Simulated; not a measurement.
Method: LC-ωPBE/cc-pVTZ // B3LYP-D3(BJ)/def2-TZVP.

Input:
```yaml
crystal:
  periodic: [false, false, false]
  atoms:
    - { symbol: N, position_ang: [1.15012, -0.209107, -0.033502] }
    - { symbol: Si, position_ang: [-0.621217, 0.112943, 0.018332] }
    - { symbol: H, position_ang: [2.159939, -0.392707, -0.063741] }
    - { symbol: H, position_ang: [-1.124898, -0.950516, -0.875154] }
    - { symbol: H, position_ang: [-0.894123, -0.053751, 1.460765] }
    - { symbol: H, position_ang: [-0.669823, 1.493137, -0.506702] }
basis:
  gaussian: { orbitals: cc-pVTZ }
hamiltonian:
  xc: lc_wpbe
total_charge: 1
magnetization:
  spin_polarized: true
  initial_magnetization: 2
```

Output:

```
WARN dft: RAYON_NUM_THREADS=2 ignored (pool sized by the plan → 2); use --threads N
Functional definition: LC-wPBE
690 factors; their error is unknown
235 factors; integrals over basis functions are off by at most 2.8e-5 eV
mean field evaluation 1: about -9402.1189 eV, gradient 5.8e1 eV
mean field evaluation 2: about -9387.9848 eV, gradient 7.4e1 eV
mean field evaluation 4: about -9418.4415 eV, gradient 4.4e0 eV
mean field evaluation 8: about -9418.7607 eV, gradient 2.4e-1 eV
mean field evaluation 16: about -9418.7357 eV, gradient 1.1e-4 eV
mean field -9418.73574900 eV, -346.1321545273 hartree, gradient 3.5e-5 eV, S^2 2.012047; 0 other end points of the search recorded, 0 dependent functions left out
reference -9418.73574900 eV, -346.1321545275 hartree; 13, 11 occupied and 107, 109 virtual orbitals, 690 factors
Total energy: -9418.73574900 eV, -346.1321545275 hartree
```
